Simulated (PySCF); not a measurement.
Intended: n-butyl acetate (C₆H₁₂O₂), singlet, geometry from GFN2-xTB, HF/STO-3G (PySCF).

Input for PySCF:
```python
from pyscf import gto, scf

mol = gto.M(
    atom='''
C    -3.894407    0.594547   -0.339144
C    -2.680020   -0.315889   -0.204911
C    -1.384824    0.487346   -0.119514
C    -0.172190   -0.420922    0.015243
O     1.000337    0.391772    0.082755
C     2.168030   -0.251842    0.177666
C     3.315619    0.722488    0.237277
O     2.267997   -1.449484    0.208942
H    -3.818306    1.202287   -1.237828
H    -4.806963    0.006703   -0.398434
H    -3.969437    1.259622    0.518059
H    -2.783162   -0.931305    0.691237
H    -2.631969   -0.988236   -1.064036
H    -1.419767    1.158346    0.740578
H    -1.267984    1.099898   -1.015259
H    -0.232980   -1.033039    0.922494
H    -0.085877   -1.098704   -0.841851
H     3.187030    1.380720    1.092684
H     3.318282    1.332110   -0.662713
H     4.251204    0.178931    0.321783
''',
    basis='sto-3g',
    charge=0,
    spin=2,
    verbose=5,
)

mf = scf.UHF(mol)
mf.kernel()
```

What the program printed (banner, timings and long lists left out):

```
PySCF version 2.14.0

[INPUT] verbose = 5
[INPUT] max_memory = 4000
[INPUT] num. atoms = 20
[INPUT] num. electrons = 64
[INPUT] charge = 0
[INPUT] spin (= nelec alpha-beta = 2S) = 2
[INPUT] symmetry False subgroup None
[INPUT] Mole.unit = angstrom
[INPUT] Symbol           X                Y                Z      unit          X                Y                Z       unit  Magmom
[...]
[INPUT] ---------------- BASIS SET ----------------
[INPUT] l, kappa, [nprim/nctr], expnt,             c_1 c_2 ...
[INPUT] H
[...]
                                0.62391373        0.53532814
                                0.1688554         0.44463454
[INPUT] O
[...]
                                23.808861         0.53532814
                                6.4436083         0.44463454
[...]
                                1.1695961         0.39951283
                                0.380389          0.70011547
[...]
                                1.1695961         0.60768372
                                0.380389          0.39195739
[INPUT] C
[...]
                                13.045096         0.53532814
                                3.5305122         0.44463454
[...]
                                0.6834831         0.39951283
                                0.2222899         0.70011547
[...]
                                0.6834831         0.60768372
                                0.2222899         0.39195739

nuclear repulsion = 377.934579622035
number of shells = 36
number of NR pGTOs = 156
number of NR cGTOs = 52
basis = sto-3g
ecp = {}

******** <class 'pyscf.scf.uhf.UHF'> ********
method = UHF
initial guess = minao
damping factor = 0
level_shift factor = 0
DIIS = <class 'pyscf.scf.diis.CDIIS'>
diis_start_cycle = 1
diis_space = 8
diis_damp = 0
SCF conv_tol = 1e-09
SCF conv_tol_grad = None
SCF max_cycles = 50
direct_scf = True
direct_scf_tol = 1e-13
number electrons alpha = 33  beta = 31
Set gradient conv threshold to 3.16228e-05
E1 = -1261.725196481511  E2 = 502.99250514437847  Ecoul = 555.7431695804338  Exc = -52.75066443605533
init E= -380.798111715097
cond(S) = 13.030065520919253

  alpha mo_energy =
[-20.63017365 -20.59370185 -11.13735218 -11.1349448  -11.12947107
 -11.12835775 -11.12442769 -11.09635385  -1.88602555  -1.62452562
  -1.50697088  -1.31412946  -1.22576638  -1.01436507  -0.90790459
  -0.81215276  -0.67162779  -0.66501766  -0.61236204  -0.60022083
  -0.5213836   -0.51767534  -0.47890347  -0.45792995  -0.45750548
[...]
  -0.66807837  -0.63757118  -0.59095458  -0.58159127  -0.57490312
  -0.54259242  -0.53527773  -0.51329539  -0.5039702   -0.49464978
  -0.45153577  -0.45008291  -0.43831425  -0.42516117  -0.39135372
  -0.34252881   0.24299815   0.40019711   0.54634888   0.59913916
   0.6270134    0.65665501   0.67086029   0.68693648   0.70352835
   0.71517552   0.73413308   0.73487427   0.75171201   0.75611381
   0.76546092   0.77178035   0.7883795    0.7975101    0.82591757
   0.87146206   1.07895175]
multiplicity <S^2> = 2.0051636  2S+1 = 3.0034404
E1 = -1268.0716502800085  E2 = 511.13190374028414  Ecoul = 563.4058321092277  Exc = -52.27392836894359
cycle= 18 E= -379.005166917689  delta_E= -1.34e-10  |g|= 2.74e-06  |ddm|= 4.6e-05
  alpha mo_energy =
[-20.37282928 -20.28142893 -11.10025626 -11.07468715 -11.05334016
 -11.04969222 -11.04886244 -11.03754781  -1.46186713  -1.31799654
  -1.04344272  -0.97380442  -0.93088151  -0.82760257  -0.76972748
  -0.72845362  -0.67242248  -0.66840187  -0.62549267  -0.61717084
  -0.57002434  -0.56382134  -0.5258359   -0.52226817  -0.51914311
  -0.49459928  -0.46846068  -0.45182385  -0.44428936  -0.41770163
  -0.40774172  -0.40390845  -0.15049981   0.52919732   0.59855007
   0.62631693   0.65251741   0.65795944   0.6700174    0.68514811
   0.70952809   0.71667508   0.73051795   0.73586248   0.75411194
   0.76465556   0.76570582   0.78239389   0.78974581   0.80478231
   0.82559418   1.02753727]
  beta  mo_energy =
[-20.34001907 -20.27672842 -11.1005598  -11.05437568 -11.05378618
 -11.0497275  -11.04886016 -11.03755005  -1.34826592  -1.24509303
  -1.04137993  -0.95649695  -0.92371726  -0.82460547  -0.76878744
  -0.66807843  -0.63757149  -0.59095446  -0.58159151  -0.57490345
  -0.54259248  -0.53527794  -0.51329543  -0.50397047  -0.49465005
  -0.45153587  -0.45008346  -0.43831451  -0.42516172  -0.39135399
  -0.34252898   0.24299836   0.40019732   0.54634856   0.59913875
   0.62701298   0.65665442   0.67086007   0.68693639   0.70352819
   0.71517545   0.73413302   0.73487409   0.75171165   0.75611359
   0.76546025   0.7717799    0.7883791    0.7975099    0.82591705
   0.87146219   1.07895207]
multiplicity <S^2> = 2.0051635  2S+1 = 3.0034404
E1 = -1268.0716542150444  E2 = 511.131907675309  Ecoul = 563.4058362407698  Exc = -52.27392856546078
Extra cycle  E= -379.0051669177  delta_E= -1.1e-11  |g|= 1.82e-06  |ddm|= 4.62e-06
converged SCF energy = -379.0051669177  <S^2> = 2.0051635  2S+1 = 3.0034404
```

### Question
Find the mistake and give the fix.

### Answer
The spin was typed as 2, another state of the same parity. The run ends without an error, but with the wrong result: -379.00517 Eh against -379.12932 Eh for the correct input (77.9 kcal/mol). Signs: electrons (alpha, beta) 33, 31 in place of 32, 32; <S^2> 2.01 in place of 0.00. Mend: spin=0.
```diff
     charge=0,
-    spin=2,
+    spin=0,
 )
-mf = scf.UHF(mol)
+mf = scf.RHF(mol)
 mf.kernel()
```
